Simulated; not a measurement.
Input:

Input:
```yaml
crystal:
  periodic: [false, false, false]
  atoms:
    - {symbol: Si, position_ang: [0.07411974, -0.07329556, 1.16157310]}
    - {symbol: I, position_ang: [1.09798505, 1.84742151, -0.52837799]}
    - {symbol: I, position_ang: [-1.20438304, -1.80496306, -0.55760602]}
basis:
  gaussian:
    orbitals: def2-TZVP
hamiltonian:
  xc: b3lyp
  dispersion: d3bj
total_charge: -1
magnetization: {spin_polarized: true, initial_magnetization: 1}
relax: {f_tol: 0.002, max_steps: 150}
```

**Question.** Predict the final energy.

**Answer.** -885.25243 Eh (B3LYP-D3(BJ)/def2-TZVP). The basis has 137 functions.
